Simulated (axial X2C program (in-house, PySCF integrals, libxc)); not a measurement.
# Worked dissociation energy of HsH: B97-3, scalar-relativistic

Computed with an in-house relativistic program for diatomic molecules. Spin-free means the one-electron spin-free X2C Hamiltonian. Basis: Hs dyall-v3z [14s16p12d9f2g], H dyall-v3z [6s2p1d] (cores contracted in-house); Gaussian nuclei, density fitting, unrestricted open shells. Masses: Hs 270 u (mass number), H 1.008 u.

Molecular state: M_S = 3/2, Λ = 1 (beyond evenly filled blocks: π+α, π+β, π-α, δ+α, δ-α).

```
E(Hs) (2M_S = 4, M_L = 0) : -42614.905373 hartree
E(H) (2M_S = 1, M_L = 0)  : -0.503885 hartree
E(HsH) at Re              : -42615.494515 hartree
ωe                        : 2337.5 cm⁻¹
ωexe                      : 40.7 cm⁻¹
```

Question: Work out De and D0.

Answer: De = -42614.905373 + (-0.503885) − (-42615.494515) = 0.08526 hartree = 2.320 eV. The zero-point energy is ωe/2 − ωexe/4 = 1159 cm⁻¹ = 0.144 eV, so D0 = 2.176 eV.

One determinant describes the state; a PBE0 search over occupations chose it and may have missed a lower one. De is counted from the lowest determinant-based energies of the atoms at the same level, without counterpoise correction. Other states lie close and PBE0, whose exact exchange favours high spin, may order them wrongly; the determinant shown need not be the ground state. The nearest other spin-free determinant of the search, M_S = 3/2, Λ = 2, lies 0.34 eV up at the distance of the search. The functionals have no current-density term, which raises determinants with orbital currents, atoms included. Spin–orbit coupling changes these values markedly for this molecule (Re by over 0.02 Å or De by over 0.25 eV), so the spin-free numbers are a model.

Each atomic determinant is the lowest at this level and need not be a pure term. Totals compare only within one Hamiltonian and basis.

Run time: the calculation behind this (2 atoms in its input) needed 14 s on one thread of Arm Neoverse N1. The host was shared, so the time is rough.
